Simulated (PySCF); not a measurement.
# Electric field gradients of Au(NCMe)Me (SMILES CC#[N]->[Au][CH3])

Bonds: Au1-N2 2.073 Å, Au1-C8 2.022 Å, N2-C3 1.153 Å, C3-C4 1.448 Å. C4 carries H5, H6, H7; C8 carries H9, H10, H11.

[PySCF integrals, density fitting: field gradients with picture change; PBE0/pcSseg-1 (x2c-TZVPall-2c with s functions decontracted on Au), two-component X2C with spin–orbit coupling (screened-nuclear two-electron part), gas phase, Gaussian nuclear model, structure from PBE0-D3(BJ)/def2-SVP]

Quadrupole moments (barn): 197Au 0.547, 14N 0.02044. Density functionals give field gradients at transition metals only roughly, most of all for d10 centres.

Task: Give Vzz, the asymmetry η and eQq/h.

Result: 
```csv
nucleus,atoms,Vzz (au),η,eQq/h (MHz)
197Au,Au1,-5.787,0.00,-743.8
14N,N2,-0.557,0.00,-2.68
```

Task: Where would the pure NQR of 197Au at Au1 lie?

Result: I = 3/2: ν = ½|eQq/h|(1 + η²/3)^½ = 372 MHz, an estimate for the free molecule; solids mostly lie some per cent lower.

Task: What do the heavy atoms' gradients become without picture change?

Result: 
```
atoms  with picture change  without
  Au1               -5.787   -8.508
```

Vzz in au. Without picture change the untransformed operator acts on decoupled orbitals, whose amplitude near the nucleus is too large.

Cost: the PySCF run behind this (11 atoms in its input) needed 4.2 min (wall time) on one thread of Arm Neoverse V2, with a peak memory of 1.6 GiB. The host was shared with other jobs.
